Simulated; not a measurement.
Ra79+, 9 electrons, occupied as [He] 2s2 2p5 (the NIST ground configuration). Calculated with a radial shooting solver on a logarithmic mesh with Libxc functionals: Dirac Kohn-Sham, exchange-only PBE, spin-unpolarised, spherical densities, finite nucleus; open shells fill j = l - 1/2 first; Fermi nuclear charge, rms radius 5.7211 fm.

Normalised radial functions P(r) = r R(r) (large component), r in bohr:

r	1s1/2	3s1/2
0.00108	2.6901	0.5786
0.001198	2.8843	0.6187
0.001329	3.0890	0.6607
0.001487	3.3207	0.7076
0.00165	3.5462	0.7528
0.001831	3.7809	0.7990
0.002031	4.0241	0.8461
0.002272	4.2942	0.8971
0.002521	4.5509	0.9442
0.002797	4.8114	0.9902
0.003129	5.0935	1.0376
0.003472	5.3537	1.0785
0.003852	5.6086	1.1150
0.004274	5.8543	1.1457
0.004781	6.1031	1.1702
0.005305	6.3140	1.1831
0.005886	6.4995	1.1842
0.006584	6.6637	1.1694
0.007306	6.7761	1.1382
0.008106	6.8430	1.0873
0.008995	6.8580	1.0143
0.01006	6.8091	0.9078
0.01116	6.6980	0.7809
0.01239	6.5198	0.6254
0.01385	6.2510	0.4251
0.01537	5.9308	0.2093
0.01706	5.5463	-0.0329
0.01893	5.1044	-0.2971
0.02117	4.5758	-0.5983
0.02349	4.0500	-0.8832
0.02607	3.5067	-1.1598
0.02916	2.9218	-1.4301
0.03235	2.3978	-1.6356
0.0359	1.9092	-1.7762
0.03983	1.4701	-1.8310
0.04455	1.0642	-1.7718
0.04943	0.7552	-1.5912
0.05485	0.5117	-1.2814
0.06135	0.3178	-0.8067
0.06808	0.1925	-0.2517
0.07554	0.1095	0.3823
0.08382	0.0580	1.0511
0.09375	0.0268	1.7474
0.104	0.0120	2.3082
0.1154	0.0049	2.7288
0.1291	0.0016	2.9763
0.1433	0.0005	2.9939
0.159	0.0001	2.8154
0.1764	0.0000	2.4768
0.1973	0.0000	1.9991
0.2189	0.0000	1.5210
0.2429	0.0000	1.0722
0.2717	0.0000	0.6710
0.3015	0.0000	0.3956
0.3345	0.0000	0.2114
0.3712	0.0000	0.1015
0.4151	0.0000	0.0403
0.4606	0.0000	0.0149

1s1/2: eigenvalue -112377 eV, 0 radial nodes, <r> = 0.0145 bohr, 90 % of the charge inside 0.0268 bohr. 3s1/2 (empty): eigenvalue -11205.3 eV, 2 radial nodes at r = 0.0168, 0.0710 bohr, <r> = 0.143 bohr, 90 % of the charge inside 0.209 bohr.

Cost: the calculation behind this took 0.04 s (wall time) on one thread (processor not recorded).
